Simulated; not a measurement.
Trial structure: H6Si4, drawn as [SiH]/[SiH]=[SiH]\[SiH3].

```xyz
10

Si    -0.2855     0.5081     1.0574
Si     1.5801    -0.2366     0.7849
Si     2.0685    -1.3709    -1.0763
Si    -1.8579     0.1686    -0.4916
H     -0.6020     1.2736     2.2721
H      2.6222     0.0059     1.7934
H      3.0785    -0.6309    -1.8472
H     -2.3269     1.4645    -1.0042
H     -1.2923    -0.6206    -1.5959
H     -2.9847    -0.5617     0.1073
```
Charge 0, spin multiplicity 1.

Method: PBE0/def2-TZVP, restricted.

After 55 energy evaluations the energy has fallen by 144.8 kJ/mol and it rearranges. Against the intended bonding: Newly counted as bonds: Si1–Si3 (3.69 → 2.46 Å), Si2–H7 (3.05 → 1.65 Å). The end point (C1): minimum.

Final geometry:
```xyz
10

Si     0.1446     0.7903     0.2127
Si     1.6579    -0.8095     0.5853
Si     1.9303     0.2408    -1.3937
Si    -1.9162    -0.0837    -0.4012
H      0.0828     2.0939     0.9331
H      2.3731    -1.5795     1.6421
H      2.8392     0.2218     0.0682
H     -2.6103     0.7998    -1.3780
H     -1.6841    -1.4088    -1.0381
H     -2.8173    -0.2653     0.7693
```

Another start of this set ends 102.3 kJ/mol lower at this level ([SiH]1=[SiH][SiH2][SiH2]1; C2v). On the way the run lingered on a plateau 62.5 kJ/mol above its end. Bonds are judged by distance (1.2 times the sum of covalent radii, 1.32 for bridging hydrogen, 1.5 where pieces are held stiffly; atoms across a flat four-ring of two O, N, S or halogen bridges, and doubly bridged s-block atoms, are not joined).
